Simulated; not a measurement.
Someone proposes this structure and relaxes it. WH4, multiplicity 1.

```xyz
5

W      0.0507     0.0258    -0.0030
H      1.9289     0.0361     0.0199
H     -0.0477     1.9229    -0.0043
H     -1.9346    -0.0243     0.0444
H      0.0028    -1.9604    -0.0569
```
Charge 0, spin multiplicity 1.

The numbers are results of PBE/def2-TZVP with def2 ECPs, unrestricted, not measurements.

After 13 energy evaluations the energy has fallen by 3.94 eV and the intended bonds are there, in a shape that is four-coordinate with largest angles of 120° and 118°. The end point (Cs): minimum.

Final distances W1–H2 1.724 Å, W1–H3 1.702 Å, W1–H4 1.673 Å, W1–H5 1.702 Å; angles at W1 71, 71, 110, 118, 118, 120°.

At this level the state lies 0.75 eV above the end found at multiplicity 3. With <S²> = 0.99, this M_S = 0 solution mixes singlet and triplet and is not a pure singlet. Spin–orbit coupling is left out, which matters for heavy atoms. Bonds are judged by distance (1.2 times the sum of covalent radii, 1.32 for bridging hydrogen, 1.5 where pieces are held stiffly; atoms across a flat four-ring of two O, N, S or halogen bridges, and doubly bridged s-block atoms, are not joined).
